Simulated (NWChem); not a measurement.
Species: AlH4OCl; SMILES of its parts O.[AlH2][Cl]

```xyz
7

Al     0.8332    -0.5001    -0.0645
H      1.6133    -0.5959    -1.4392
H      1.4448    -0.9986     1.3189
Cl    -0.5733     1.1429     0.0834
O     -0.6880    -1.8070    -0.2222
H     -1.4761    -1.2361    -0.1979
H     -0.7694    -2.4343     0.5096
```
Atoms are numbered in this order, from 1.

Results from NWChem. Geometry optimised at PBE0/def2-SVP; all other runs use it. Pople sets run with spherical d functions. Vzz has the sign of the potential's second derivative.

```csv
quantity,level,value
"vertical, lowest state with f > 0.02, singlet (eV)","Hartree-Fock/6-31G*, TDHF",9.52
−ε(HOMO) (eV),M06-2X/6-31G*,8.98
anisotropy (bohr³) at 1065 nm,PBE0/def2-SVPD,8.2
Vzz Cl4 (a.u.),PBE/def2-TZVP,1.128
"charge (e), Mulliken Cl4",B3LYP/def2-SVP,-0.36
dipole (D),PBE0/def2-SVP,4.51
highest harmonic frequency (cm⁻¹),PBE0/def2-SVP,3885
```
